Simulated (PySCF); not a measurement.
**Spin–spin coupling constants**

Bonds: B1-C2, B1-C6, B1-N10, N10-C11, N10-C12. C2 carries H3, H4, H5; C6 carries H7, H8, H9; C11 carries H13, H14, H15; C12 carries H16, H17, H18.

Indirect spin–spin couplings were computed at B3LYP/pcJ-1 (spin–dipole term only in couplings to heteroatoms) (PySCF 2.14) on a PBE0-D3(BJ)/def2-SVP structure, for the isolated molecule, without vibrational or relativistic corrections. Couplings are averaged over pairs made equivalent by symmetry, fast rotation or ring inversion, so a value needn't be that of the named pair in this geometry, while other rotamers aren't included; one pair stands for each set, and the list holds those of at least 1.5 Hz over up to four bonds.

Isotopes: 13C, 1H, 11B, 15N.

```tsv
pair	bonds	J (Hz)
B1, C2	1	59.3
B1, N10	1	-30.2
C2, H3	1	123.1
N10, C11	1	?
C11, H13	1	139.5
B1, H3	2	-5.0
B1, C11	2	?
C2, C6	2	8.8
C2, N10	2	?
H3, H4	2	-15.9
C11, C12	2	2.2
H13, H14	2	?
B1, H13	3	2.7
C2, H7	3	2.7
C2, C11	3	3.2
H3, N10	3	-1.9
C11, H16	3	?
```

Q: Estimate the withheld couplings, with signs.

A: 
- 1J(N10,C11) = -11.0 Hz (bond length 1.442 Å)
- 2J(B1,C11) = 2.5 Hz (angle at N10 124°)
- 2J(C2,N10) = -2.1 Hz (angle at B1 120°)
- 2J(H13,H14) = -13.5 Hz
- 3J(C11,H16) = 5.1 Hz (mean over equivalent pairs that range from 2.1 to 11.0 Hz in this conformer)

The B3LYP/pcJ-1 indirect spin-spin coupling run behind this (18 atoms in its input) took 69 s (wall time) on one thread of Arm Neoverse V1, with a peak memory of 1.1 GiB. The host was shared with other jobs, which can slow a run.
